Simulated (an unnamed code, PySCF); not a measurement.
Pulling on the C3–H4 bond in CH4Be (SMILES [BeH][CH3]) (multiplicity 1 held, fragments rigid). Energies count from the point at 1.095 Å.
Geometry at that point (charge 0, multiplicity 1):
```xyz
6

Be    -0.93853    -0.49476    -0.13416
H     -2.10725    -1.11087    -0.30123
C      0.53117     0.28001     0.07593
H      1.01548    -0.00621     1.01576
H      0.42178     1.36972     0.09486
H      1.23710     0.04633    -0.72832
```

| level | energy at R = 3.505 Å (kcal/mol) | cost |
|---|---|---|
| R-HF/cc-pVTZ | 177.32 | - |
| U-HF/cc-pVTZ | 85.90 | - |
| R-BP86/6-31G* | 136.51 | - |
| R-r2SCAN/cc-pVTZ | 144.45 | ×0.9 |
| U-r2SCAN/cc-pVTZ | 108.08 | - |
| R-B3LYP/6-31G* | 147.81 | - |
| R-MP2/cc-pVTZ | 151.61 | - |
| U-SCS-MP2/cc-pVTZ | 112.51 | - |
| U-CCSD/cc-pVTZ | 110.46 | - |
| R-CCSD(T)/cc-pVTZ | 98.73 | ×6 |
| SC-NEVPT2 on CASSCF(2,2)/cc-pVTZ | 108.91 | - |
| FIC-NEVPT4(SD) on CASSCF(2,2)/cc-pVTZ | 110.14 | - |
| FIC-MRCISD on CASSCF(2,2)/cc-pVTZ | 109.26 | - |
| FIC-MRCISD+Q on CASSCF(2,2)/cc-pVTZ | 110.44 | - |

The rows run from 85.90 (U-HF/cc-pVTZ) to 177.32 kcal/mol (R-HF/cc-pVTZ). In cc-pVTZ the value moves R-HF 177.32, R-MP2 151.61, R-CCSD(T) 98.73, a shift of -78.59 from R-HF to R-CCSD(T). The R-CCSD(T) value falls below the multireference rows (108.91 to 110.44 kcal/mol) because perturbative triples on a closed-shell reference overshoot at so long a bond, which is a failure of the method and not the bond's true energy.

Restricted levels (R-, RO-) in cc, def2 and unpolarised 6-31G sets keep to the state of the molecule at rest. U- levels take the lowest unrestricted solution at each point, which mixes spins at long bonds. Active spaces are followed from a long bond inwards. Levels need not reach the same state.

Cores are frozen in the correlated methods. Rows in 6-31G* carry no dispersion term and start afresh at each structure (6-31G* with six Cartesian d functions).

Doubts at one or more of the structures used: a restricted determinant that unrestricted orbitals would lower (R-HF/cc-pVTZ, R-BP86/6-31G*, R-r2SCAN/cc-pVTZ, R-B3LYP/6-31G*, R-MP2/cc-pVTZ, R-CCSD(T)/cc-pVTZ); a spin-contaminated determinant (U-HF/cc-pVTZ, U-r2SCAN/cc-pVTZ, U-SCS-MP2/cc-pVTZ, U-CCSD/cc-pVTZ); other coupled-cluster roots lie near (R-CCSD(T)/cc-pVTZ); T1 above 0.05 (R-CCSD(T)/cc-pVTZ).

Run with the unnamed code (Gaussian orbitals); PySCF for 6-31G* rows. Each number belongs to the level named beside it.

Costs are rough ratios of core time to R-PBE/cc-pVTZ (about 2.2 s over the structures, on one shared machine); a dash marks a level with no comparable run of its own.

The unnamed code is a first-principles code.
